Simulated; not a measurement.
Task: Valence configurations of the americium ion Am+ (all share [Rn]). Calculated with a radial shooting solver on a logarithmic mesh with Libxc functionals: scalar-relativistic Kohn-Sham, LDA (Slater exchange, Perdew-Wang correlation), spin-polarised, spherical densities, point nucleus; open shells are filled with parallel spins first (spin-orbit coupling, left out, can overturn this in heavy ions). Order these by energy: 5f4 6d1 7s1 7p2; 5f6.5 6d1 7s0.5; 5f6 6d1 7s0.5 7p0.5; 5f5 7s1 7p2; 5f7 7s0.5 7p0.5; 5f7 7p1; 5f6.5 7s1.5; 5f7 7s1; 5f6 7s2; 5f6 6d1 7s1.

Result: From the lowest, in eV above it: 5f7 7s1 0.000; 5f6.5 7s1.5 1.181; 5f7 7s0.5 7p0.5 2.130; 5f6.5 6d1 7s0.5 2.656; 5f6 7s2 3.133; 5f6 6d1 7s1 3.818; 5f7 7p1 4.269; 5f6 6d1 7s0.5 7p0.5 6.134; 5f5 7s1 7p2 19.121; 5f4 6d1 7s1 7p2 29.862. NIST lists [Rn] 5f7 7s1 as the ground configuration; this level of theory agrees among the configurations tried. The energies are those of spherical high-spin densities, not of single terms.

Cost: 10 timed runs behind this needed 0.32 to 0.43 s of wall time each (median 0.35 s), on one thread (processor not recorded).
